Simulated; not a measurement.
Reactions of CH4Cl2Si (`C[SiH](Cl)Cl`).

Isolated molecules relaxed with PBE0-D4/def2-TZVP; ΔE leaves out vibrations. CBS: MP2 limit from def2 TZ/QZ plus the TZ coupled-cluster correction, frozen cores. This one scheme is used for every species. Functionals use def2-TZVPP. Open shells (•) are unrestricted, without spin–orbit coupling. def2 core potentials past Kr. For Ge, I outer-core shells are correlated without core-valence functions, which leaves a few kJ/mol of doubt a bond. Scalar relativity is left out up to krypton. One conformer a species, not always the lowest.

| reaction | CCSD(T)/CBS(def2) (kJ/mol) |
| --- | --- |
| `C[SiH](Cl)Cl` + `F[SiH](F)S[SiH2]Cl` → `C[SiH](Cl)S[SiH2]Cl` + `F[SiH](F)Cl` | -8 |
| `C[SiH](Cl)Cl` + `[F][Al]([F])[I]` → `C[Si](Cl)(Cl)I` + `[F][AlH][F]` | 55 |
| `C[SiH](Cl)Cl` + `O[SiH2]O` → `O[SiH2]O[SiH](Cl)Cl` + CH₄ | ? |
| `C[SiH](Cl)Cl` + `[OH][GeH3]` → `C[O][GeH3]` + `Cl[SiH2]Cl` | 112 |
| `C[SiH](Cl)Cl` + `F[SiH2]F` → `F[SiH](F)[SiH](Cl)Cl` + CH₄ | 28 |
| `C[SiH](Cl)Cl` + HI → `Cl[SiH](Cl)I` + CH₄ | -75 |
| `C[SiH](Cl)Cl` + `F[C](F)F`• → `[CH2][SiH](Cl)Cl`• + `FC(F)F` | ? |
| `C[SiH](Cl)Cl` + `C#CC(C)(C)C` → `C#C[SiH](C)Cl` + `CC(C)(C)Cl` | 87 |
| `C[SiH](Cl)Cl` → Cl₂ + `C[SiH]` | ? |
| `C[SiH](Cl)Cl` + `[CH3][GeH2][CH2]N` → `N[SiH](Cl)Cl` + `C[CH2][GeH2][CH3]` | -98 |

Question: Fill in the missing values. (Best estimate.)

Answer: The calculation gave: `C[SiH](Cl)Cl` + `O[SiH2]O` → `O[SiH2]O[SiH](Cl)Cl` + CH₄: -121.4 kJ/mol; `C[SiH](Cl)Cl` + `F[C](F)F`• → `[CH2][SiH](Cl)Cl`• + `FC(F)F`: -18.8 kJ/mol; `C[SiH](Cl)Cl` → Cl₂ + `C[SiH]`: +613.0 kJ/mol.

Largest T1 diagnostic: 0.014, for `F[C](F)F`•.

Wall-clock times of runs on species here (2 to 16 atoms): PBE0-D4/def2-TZVPP single point (28 runs), 0.25 to 12 s each on 2 to 4 threads, plus one NVIDIA H100 GPU for 3 of the runs; PBE0-D4/def2-TZVP vibrational analysis (25 runs), 1.7 s to 3.2 min each on 2 to 4 threads, plus one NVIDIA H100 GPU for one of the runs. They ran on various AMD EPYC, Arm Neoverse and Intel Xeon processors (where recorded). Some hosts and some GPUs were shared, and the program was a development build.
